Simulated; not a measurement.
Reactions of C2H3BCl2, SMILES `C=CB(Cl)Cl`.

Isolated molecules relaxed with PBE0-D4/def2-TZVP; ΔE leaves out vibrations. CCSD(T)/CBS adds triple-zeta CCSD(T) − MP2 to the extrapolated MP2 energy (def2 sets, frozen cores). This one scheme is used for every species, atoms too. DFT in def2-TZVPP. Open shells (•) are unrestricted, without spin–orbit coupling. Spin–orbit coupling would lower the free atoms: a little for B, C, Cl. For Br outer-core shells are correlated without core-valence functions, so the limit isn't a true one: a few kJ/mol of doubt a bond, and 10 to 20 or more in all where bonds break to atoms. Scalar relativity is left out up to krypton. Each species was taken in one conformer, which may not be the lowest.

```csv
reaction,ωB97M-V (kJ/mol),PBE0-D4 (kJ/mol),ωB97X-V (kJ/mol),PBE-D4 (kJ/mol)
`C=CB(Cl)Cl` + `C[SiH2]Br` → `CB(Cl)Cl` + `C=C[SiH2]Br`,15,16,14,16
`C=CB(Cl)Cl` + CH₃OH → `C=CB(Cl)CO` + HCl,85,87,86,87
`C=CB(Cl)Cl` + H₂S → `C=CB(S)Cl` + HCl,12,7,11,6
`C=CB(Cl)Cl` + H₂ → `C=CBCl` + HCl,66,67,64,72
`C=CB(Cl)Cl` + H₂S → `SB(Cl)Cl` + `C=C`,-40,-43,-41,-45
`C=CB(Cl)Cl` + `N#CCC1CO1` → `N#CB(Cl)Cl` + `C=CCC1CO1`,16,18,18,14
`C=CB(Cl)Cl` + H₂S → `C=CS` + `ClBCl`,67,64,65,59
`C=CB(Cl)Cl` + SiH₄ → `[SiH3]B(Cl)Cl` + `C=C`,48,42,45,39
`C=CB(Cl)Cl` + `OCC1CO1` → `C=CB(Cl)CO` + `ClC1CO1`,127,126,126,121
`C=CB(Cl)Cl` → B• + 2 C• + 2 Cl• + 3 H•,3242,3269,3223,3325
```

(1) Give the CCSD(T)/CBS values in the same order. (Estimate.)

Largest T1 diagnostic: 0.014, for B•.

Results:

(1) The calculation gave: 15, 86, 8, 65, -41, 15, 68, 43, 131, 3210 kJ/mol.

Wall times of runs on species here (2 to 14 atoms): PBE-D4/def2-TZVPP single point (22 runs), 0.1 to 3.2 s each; wB97X-V/def2-TZVPP single point (22 runs), 0.15 to 9.5 s each; PBE0-D4/def2-TZVP relaxation (22 runs), 0.15 to 51 s each; PBE0-D4/def2-TZVP vibrational analysis (19 runs), 0.15 s to 3 min each. They ran on 2 to 4 threads of various AMD EPYC, Arm Neoverse and Intel Xeon processors (where recorded). Some hosts were shared, and the program was a development build.
